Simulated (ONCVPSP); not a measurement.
Pseudopotential generation for Ta (Z = 73): ONCV, BLYP, scalar-relativistic.

| Property | Result |
| --- | --- |
| Element | tantalum |
| Generator | ONCVPSP 4.0.1 |
| Type | optimised norm-conserving Vanderbilt (ONCV) |
| Functional | BLYP |
| Relativity | scalar-relativistic |
| Frozen core | [Xe] |
| Valence charge | 19 |
| Reference configuration | 4f14 5d3 6s2 |
| Partial waves | 6s: rc 2.20 bohr, ncon 4, nbas 7, qcut 2.4 1/bohr, 2 projectors, debl 3.3 Ha; p scattering state at 0.15 Ha: rc 2.40 bohr, ncon 4, nbas 8, qcut 2.8 1/bohr, 2 projectors, debl 2.5 Ha; 5d: rc 3.05 bohr, ncon 3, nbas 7, qcut 4.7 1/bohr, 1 projector; 4f: rc 1.10 bohr, ncon 4, nbas 8, qcut 17.3 1/bohr, local |
| Local potential | the f channel |
| Core correction | Teter function, fcfact 2.25, rcfact 1.3 |

All-electron outer shells of the reference configuration (BLYP, scalar-relativistic, ld1.x):

```json
{"shell": "5p", "level (eV)": "-39.20", "outermost node (bohr)": "0.58", "outermost maximum (bohr)": "1.13"}
{"shell": "4f", "level (eV)": "-24.45", "outermost node (bohr)": "–", "outermost maximum (bohr)": "0.44"}
{"shell": "6s", "level (eV)": "-5.32", "outermost node (bohr)": "1.32", "outermost maximum (bohr)": "2.74"}
{"shell": "5d", "level (eV)": "-3.45", "outermost node (bohr)": "0.65", "outermost maximum (bohr)": "1.58"}
```

Problem. Does this generation succeed?

Solution. No. ONCVPSP 4.0.1 stopped with "optimize: ERROR ps0norm > uunorm, code will stop": the continuity conditions at rc already need more norm inside rc than the all-electron wave has, so norm conservation cannot be met. It happened in the s channel.

Timing: the ONCVPSP run behind this lasted 0.44 s of wall time on one thread (processor not recorded).
